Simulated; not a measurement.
A geometry optimisation was started from the structure below. [BH4O3]+ (intended: SMILES OB(O)[OH2+]), positions of O1 and B2 exchanged.

```xyz
8

O      0.3339     0.0888    -0.0149
B      1.1176    -0.9351    -0.2326
O      0.5762     1.3635     0.0013
O     -1.0845    -0.4226     0.2696
H      2.0658    -0.8492    -0.3551
H      0.0055     2.0932     0.2369
H     -1.1470    -1.3892     0.1518
H     -1.8675     0.0505    -0.0570
```
Charge +1, spin multiplicity 1.

Level of theory: PBE/def2-TZVP, restricted.

After 22 energy evaluations the energy has fallen by 8.48 eV and it ends as a complex of BH2O2 + H2O (closest contact O4···H6 1.4 Å, total charge +1), SMILES O.[H]/B=[O+]/O. Against the start: No longer counted as bonds: O1–O4 (1.53 → 3.12 Å). The end point (Cs): minimum of the loosely bound pieces.

Final geometry:
```xyz
8

O      1.2234    -0.0421    -0.1553
B      2.3647    -0.4026    -0.4503
O      0.3804     0.9230     0.3988
O     -1.8845    -0.0966     0.1596
H      3.4014    -0.8568    -0.7794
H     -0.5971     0.4683     0.2888
H     -2.3670    -0.3344     0.9726
H     -2.5213     0.3412    -0.4347
```

Another start of this set ends 6.38 eV lower at this level (the intended structure, SMILES OB(O)[OH2+]; C1). Which piece holds the charge is not read from the run. Distances between the pieces and their soft modes are only loosely converged. Bonds are judged by distance (1.2 times the sum of covalent radii, 1.32 for bridging hydrogen, 1.5 where pieces are held stiffly; atoms across a flat four-ring of two O, N, S or halogen bridges, and doubly bridged s-block atoms, are not joined).
